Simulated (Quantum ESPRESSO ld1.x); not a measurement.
The numbers below are computed, except where a source is named.
Po3+, 81 electrons, occupied as [Hg] 6p1.

Level of theory: non-relativistic Kohn-Sham, PBE, spin-unpolarised, spherical densities, point nucleus; relativity is left out, which matters for an element this heavy (ld1.x of Quantum ESPRESSO 7.5).

Energy parts (eV):
total: -562686.4
kinetic: 562561.3
electron-nucleus: -1335841.0
Hartree: 220826.9
exchange-correlation: -10233.6

Orbitals (lengths in bohr, moments of r in powers of bohr; r(max) is where P^2 peaks; r(90%) holds 90 % of the orbital's charge):
orbital  occ.  eigenvalue (eV)  r(max)  r(90%)
1s          2         -83105.1   0.012  0.0320
2s          2         -14111.7   0.065   0.116
2p          6         -13604.1   0.050   0.103
3s          2         -3425.77   0.176   0.277
3p          6         -3182.90   0.166   0.269
3d         10         -2729.52   0.130   0.242
4s          2         -803.273   0.390   0.589
4p          6         -695.492   0.390   0.599
4d         10         -496.059   0.377   0.618
4f         14         -224.351   0.329   0.660
5s          2         -165.262   0.840    1.28
5p          6         -127.841   0.874    1.38
5d         10         -65.8490   0.993    1.70
6s          2         -38.5074    1.94    3.04
6p          1         -29.5174    2.19    3.48

The highest occupied level is 6p at -29.517 eV. The density falls to 0.001 e/bohr^3 at r = 3.83 bohr. For comparison, the ionisation energy in NIST's Atomic Spectra Database is 36 eV (theoretical). In exact Kohn-Sham theory the highest level is minus the ionisation energy, but local and semilocal functionals leave it too shallow, through self-interaction and a potential that decays too fast; potentials with the right tail come closer. Virial ratio -V/T = 2.00022.

Beside tabulated values, note that spin-unpolarised runs miss the spin-polarisation part of the exchange energy of open shells.

Timing: the run behind this took 0.72 s (wall time) on one thread (processor not recorded).
